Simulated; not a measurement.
# Nudged elastic band run: F2GeH3O

Input file:

```yaml
crystal:
  periodic: [false, false, false]
  atoms:
    - { symbol: Ge, position_ang: [0.090652, -0.04713, 0.479261] }
    - { symbol: H, position_ang: [-0.508191, 1.058601, 1.650499] }
    - { symbol: H, position_ang: [1.576547, -0.053364, 0.086598] }
    - { symbol: F, position_ang: [-0.720649, 0.965748, -0.730651] }
    - { symbol: F, position_ang: [-0.774567, -1.541216, 0.171849] }
    - { symbol: O, position_ang: [0.272698, -0.38245, 2.388229] }
    - { symbol: H, position_ang: [-0.57189, -0.801288, 2.676316] }
magnetization:
  spin_polarized: true
  initial_magnetization: 1
basis:
  gaussian: { orbitals: def2-SVP }
hamiltonian:
  xc: pbe
neb:
  order_check: false
  images: 4
  f_tol: 0.05
  max_iterations: 60
  climbing: false
  final_atoms:
    - { symbol: Ge, position_ang: [0.03895677, 0.29647663, 0.069682] }
    - { symbol: H, position_ang: [-0.5480115, 0.55626627, 2.96578079] }
    - { symbol: H, position_ang: [1.55121269, -0.14902249, -0.04954559] }
    - { symbol: F, position_ang: [-0.50284735, 0.58172476, -1.59634433] }
    - { symbol: F, position_ang: [-0.87004866, -1.20794526, 0.44593272] }
    - { symbol: O, position_ang: [0.11671023, -0.0527471, 2.58821779] }
    - { symbol: H, position_ang: [-0.42137217, -0.82585181, 2.29837763] }
  initial_path:
    images:
      - { positions_ang: [[0.090652, -0.04713, 0.479261], [-0.508191, 1.058601, 1.650499], [1.576547, -0.053364, 0.086598], [-0.720649, 0.965748, -0.730651], [-0.774567, -1.541216, 0.171849], [0.272698, -0.38245, 2.388229], [-0.57189, -0.801288, 2.676316]] }
      - { positions_ang: [[0.08331136, -0.06418825, 0.28877995], [-0.33547142, 0.67041184, 1.70552452], [1.57358031, -0.05005881, -0.10693857], [-0.73136485, 1.0451928, -0.74011876], [-0.700786, -1.54797114, -0.08484214], [0.08977595, -0.142429, 2.66779714], [-0.61444535, -0.71205643, 2.99189886]] }
      - { positions_ang: [[0.07597073, -0.08124651, 0.09829889], [-0.16275184, 0.28222269, 1.76055003], [1.57061362, -0.04675363, -0.30047514], [-0.74208071, 1.12463759, -0.74958652], [-0.62700501, -1.55472628, -0.34153328], [-0.0931461, 0.097592, 2.94736528], [-0.65700069, -0.62282487, 3.30748172]] }
      - { positions_ang: [[0.06563168, -0.01252518, 0.01638309], [-0.17071594, 0.18175574, 2.02360639], [1.56554676, -0.06588532, -0.32770386], [-0.69852038, 1.04783295, -0.92272518], [-0.64610134, -1.48807213, -0.28671653], [-0.12434365, 0.16353258, 2.98736304], [-0.62689712, -0.62773763, 3.23189405]] }
      - { positions_ang: [[0.05229422, 0.14197573, 0.04303255], [-0.35936372, 0.36901101, 2.49469359], [1.55837972, -0.10745391, -0.18862473], [-0.60068387, 0.81477885, -1.25953476], [-0.758075, -1.3480087, 0.0796081], [-0.00381671, 0.05539274, 2.78779041], [-0.52413465, -0.72679472, 2.76513584]] }
      - { positions_ang: [[0.03895677, 0.29647663, 0.069682], [-0.5480115, 0.55626627, 2.96578079], [1.55121269, -0.14902249, -0.04954559], [-0.50284735, 0.58172476, -1.59634433], [-0.87004866, -1.20794526, 0.44593272], [0.11671023, -0.0527471, 2.58821779], [-0.42137217, -0.82585181, 2.29837763]] }
```

Command:

```bash
$ dft run input.yaml --threads 4 --pin off --max-ram 5120MiB --backend cpu --events-out ev --progress --plain --runs-dir out
```

Output, in part (warnings, iteration lines, the closing report on the highest movable image, with atoms numbered from 0):

```
NEB end point (image 0): max|allowed force component| = 1.942e-2 eV/Å (the criterion of neb.relax_end_points is 1.000e-2)
NEB end point (image 5): max|allowed force component| = 4.026e-3 eV/Å (the criterion of neb.relax_end_points is 1.000e-2)
NEB iter   1: max|band force component| = 7.167e1 eV/Å  barrier→ = 13.4921 eV  barrier← = 14.8385 eV  Δτ_max = 0.2000 Å  (188 SCF iters)
NEB iter   2: max|band force component| = 2.067e1 eV/Å  barrier→ = 2.2379 eV  barrier← = 3.5843 eV  Δτ_max = 0.2000 Å  (139 SCF iters)
NEB iter   3: max|band force component| = 1.308e1 eV/Å  barrier→ = 0.3556 eV  barrier← = 1.7019 eV  Δτ_max = 0.1983 Å  (138 SCF iters)
NEB iter   4: max|band force component| = 6.159e0 eV/Å  barrier→ = 0.0000 eV  barrier← = 1.3464 eV  Δτ_max = 0.2000 Å  (134 SCF iters)
NEB iter   5: max|band force component| = 3.403e0 eV/Å  barrier→ = 0.0000 eV  barrier← = 1.3464 eV  Δτ_max = 0.1951 Å  (130 SCF iters)
NEB iter   6: max|band force component| = 2.302e0 eV/Å  barrier→ = 0.0000 eV  barrier← = 1.3464 eV  Δτ_max = 0.1742 Å  (131 SCF iters)
NEB iter   7: max|band force component| = 1.451e0 eV/Å  barrier→ = 0.0000 eV  barrier← = 1.3464 eV  Δτ_max = 0.2000 Å  (122 SCF iters)
NEB iter   8: max|band force component| = 2.731e0 eV/Å  barrier→ = 0.0000 eV  barrier← = 1.3464 eV  Δτ_max = 0.0878 Å  (123 SCF iters)
NEB iter   9: max|band force component| = 1.706e0 eV/Å  barrier→ = 0.0000 eV  barrier← = 1.3464 eV  Δτ_max = 0.2000 Å  (122 SCF iters)
NEB iter  10: max|band force component| = 6.867e-1 eV/Å  barrier→ = 0.0000 eV  barrier← = 1.3464 eV  Δτ_max = 0.1385 Å  (129 SCF iters)
NEB iter  11: max|band force component| = 2.924e-1 eV/Å  barrier→ = 0.0000 eV  barrier← = 1.3464 eV  Δτ_max = 0.0526 Å  (127 SCF iters)
NEB iter  12: max|band force component| = 3.041e-1 eV/Å  barrier→ = 0.0000 eV  barrier← = 1.3464 eV  Δτ_max = 0.0265 Å  (120 SCF iters)
NEB iter  13: max|band force component| = 4.581e-2 eV/Å  barrier→ = 0.0000 eV  barrier← = 1.3464 eV  Δτ_max = 0.0000 Å  (236 SCF iters)
Total energy: -64018.47138189 eV, -2352.6354300061 hartree
Atom 0 at     0.090652    -0.047130     0.479261 Å, force     0.019417    -0.006374    -0.004377 eV/Å
Atom 1 at    -0.508191     1.058601     1.650499 Å, force    -0.000834    -0.000840    -0.003742 eV/Å
Atom 2 at     1.576547    -0.053364     0.086598 Å, force    -0.003508     0.000077    -0.005578 eV/Å
Atom 3 at    -0.720649     0.965748    -0.730651 Å, force    -0.007951     0.009351    -0.002784 eV/Å
Atom 4 at    -0.774567    -1.541216     0.171849 Å, force    -0.000986    -0.001905    -0.000678 eV/Å
Atom 5 at     0.272698    -0.382450     2.388229 Å, force    -0.012629    -0.003581     0.017810 eV/Å
Atom 6 at    -0.571890    -0.801288     2.676316 Å, force     0.006490     0.003272    -0.000651 eV/Å
Dipole moment:     0.118893     0.005908     0.409117 e Å
```

The forces met the threshold. The highest image is an end point: on this band no image between the ends rises above it.

Final band (atoms are numbered from 1 in the order of the input):

```tsv
image	path coordinate (Å)	energy (kJ/mol)	Ge1–H2 (Å)	Ge1–O6 (Å)	H2–O6 (Å)
0	0.00	0.0	1.72	1.95	1.80
1	0.45	-5.3	1.77	2.11	1.31
2	0.91	-85.7	2.09	2.35	1.01
3	1.36	-114.2	2.46	2.49	0.98
4	1.81	-126.0	2.77	2.52	0.98
5	2.27	-129.9	2.97	2.54	0.98
```

The run took 47 s on 4 threads of Arm Neoverse V2 (shared host), peak memory 0.16 GiB.
